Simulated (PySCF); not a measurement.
Static response to an electric field

C₂H₁₂BNO₂Si₂.
Numbering: `[CH3:1][O:2][B:3]([O:4][CH3:5])[Si@H:6]([NH2:7])[SiH3:8]` (hydrogens: H9, H10, H11 on C1; H12, H13, H14 on C5; H15 on Si6; H16, H17 on N7; H18, H19, H20 on Si8)

Geometry (PBE0-D3(BJ)/def2-SVP, Å), atoms numbered from 1 in this order:
```
atom  x, y, z in Å
C1    -1.843    2.389    0.631
O2    -0.783    1.495    0.886
B3    -0.695    0.285    0.278
O4    -1.653   -0.074   -0.613
C5    -1.628   -1.279   -1.329
Si6    0.957   -0.791    0.776
N7     1.657    0.036    2.133
Si8    2.399   -0.930   -1.087
H9    -1.487    3.412    0.821
H10   -2.199    2.312   -0.408
H11   -2.691    2.183    1.304
H12   -0.928   -2.011   -0.891
H13   -2.635   -1.722   -1.327
H14   -1.331   -1.096   -2.374
H15    0.633   -2.222    1.112
H16    1.357    0.996    2.268
H17    2.621   -0.100    2.412
H18    2.709    0.434   -1.628
H19    1.790   -1.730   -2.201
H20    3.705   -1.575   -0.731
```

Level: CAM-B3LYP/def2-SVPD (PySCF), static field, nuclei fixed, core orbitals frozen in the response. The polarisability tensor in these axes (au):

```
x   120.86  -8.89  -3.30
y    -8.89 110.43   9.95
z    -3.30   9.95 112.79
```

What are the eigenvalues, a third of the trace, and Δα (Δα² = ½Σ(αi − αj)² over the three pairs)?

Principal values 100.43, 113.69 and 129.96 au; mean 114.69 au = 17.00 Å³ = 18.91 × 10⁻⁴⁰ C²·m²/J; Δα = 25.62 au (22 % of the mean).

What is the dipole moment, and where does it point?

(-1.16, 0.63, -0.44) D, 1.39 D in size, pointing from the negative to the positive side. Measured along this direction, the outermost atoms are H20 at the negative end and H10 at the positive end.

Find the Langevin capture rate constant for O2+ (31.990 u) meeting this molecule (149.050 u), k = 2.342 × 10⁻⁹ cm³/s × √(α in Å³ / reduced mass in u).

The reduced mass is 26.34 u, so k = 1.88 × 10⁻⁹ cm³/s. The formula leaves out the permanent dipole, which adds to the capture rate.

What molar refraction does this α imply?

Lorentz–Lorenz: R = (4π/3)N_A α = 2.5225 cm³/(mol·Å³) × 17.00 Å³ = 42.9 cm³/mol, in the limit of long wavelengths.

Refractivity n − 1 of an ideal gas of it at 500 K and 1 atm, from the electronic α?

N = p/kT = 1.4678 × 10¹⁹ cm⁻³, so n − 1 = 2π × N × 17.00 × 10⁻²⁴ cm³ = 1567 × 10⁻⁶ at long wavelengths.

Orientational against electronic polarisability at 350 K (dilute gas, rigid molecules)?

In Gaussian units μ²/3kT = 13.30 Å³ against 17.00 Å³, a ratio of 0.78; the Debye molar polarisation (4π/3)N_A(α + μ²/3kT) is 76.4 cm³/mol, leaving out the vibrational part.

What depolarisation ratio follows for Rayleigh scattering of linearly polarised light, taking the static tensor?

ρ = 3Δα²/(45ᾱ² + 4Δα²) = 1969.0/(591955 + 2625.4) = 0.00331.

Geometry: PBE0-D3(BJ)/def2-SVP, one conformer, isolated molecule.

The TDDFT CAM-B3LYP/def2-SVPD run behind this (20 atoms in its input) needed 3.5 min of wall time on one thread of Arm Neoverse V2, with a peak memory of 1.5 GiB. The host was shared with other jobs, which can slow a run.
